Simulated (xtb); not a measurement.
H$_{4}$O$_{4}$Si, charge +1, doublet, at a GFN2-xTB geometry (a state made from the parent by changing its charge; the spin is typed, not shown lowest); GFN2-xTB with ALPB(water) in xtb.

A correct input:

Here is a job for xtb.
```
$ xtb mol.xyz --gfn 2 --chrg 1 --uhf 1 --alpb water --json

# file mol.xyz
9

O      0.79612351     1.18702054    -0.75176812
Si     0.00000000     0.00000000    -0.00000000
O     -1.09252488     0.61684979     1.01679468
O     -0.78224479    -0.91629017    -1.07540277
O      1.07864617    -0.88758016     0.81037621
H      1.06717428     2.05293366    -0.43562356
H     -1.47782413     0.24794093     1.81596436
H     -1.21378610    -0.67784802    -1.90010810
H      1.62443595    -1.62302657     0.51976730
```

It converges to -19.77142 Eh.

Edit:
```diff
-O      1.07864617    -0.88758016     0.81037621
+O     1,07864617   -0.88758016    0.81037621
```

**Question.** What happens when this is run?

**Answer.** A coordinate of atom 5 has a decimal comma. The run ends without an error, but with the wrong result: -19.76854 Eh against -19.77142 Eh for the correct input (1.81 kcal/mol). Signs: gap 10.86 eV in place of 10.79 eV; gradient norm 0.072 Eh/bohr in place of 0.013 Eh/bohr.

Edit:
```diff
 9
-
```

**Question.** What happens when this is run?

**Answer.** The XYZ file lacks its comment line. The program stops before any SCF cycle: `-1- Error: Atom number missmatch in xyz file`.

Edit:
```diff
-$ xtb mol.xyz --gfn 2 --chrg 1 --uhf 1 --alpb water --json
+$ xtb mol.xyz --gfn 2 --chrg 1 --uhf 1 --json
 # file mol.xyz
-9
+8
```

**Question.** What happens when this is run?

**Answer.** The first line of the XYZ file counts one atom too few, so the last H is dropped, and `--alpb water` is missing too: what is computed is H$_{3}$O$_{4}$Si$^{+}$ in the gas phase. The run ends without an error, but with the wrong result: -19.00183 Eh against -19.77142 Eh for the correct input (482.9 kcal/mol, from the lost atom and the lost solvent together; the solvation term of the correct run is -0.122 Eh). Signs: gap 0.06 eV in place of 10.79 eV; gradient norm 0.024 Eh/bohr in place of 0.013 Eh/bohr.

Edit:
```diff
 # file mol.xyz
-9
+10
```

**Question.** Predict the outcome of the edited job.

**Answer.** The first line of the XYZ file counts one atom too many. The program stops before any SCF cycle: `-1- Error: Atom number missmatch in xyz file`.
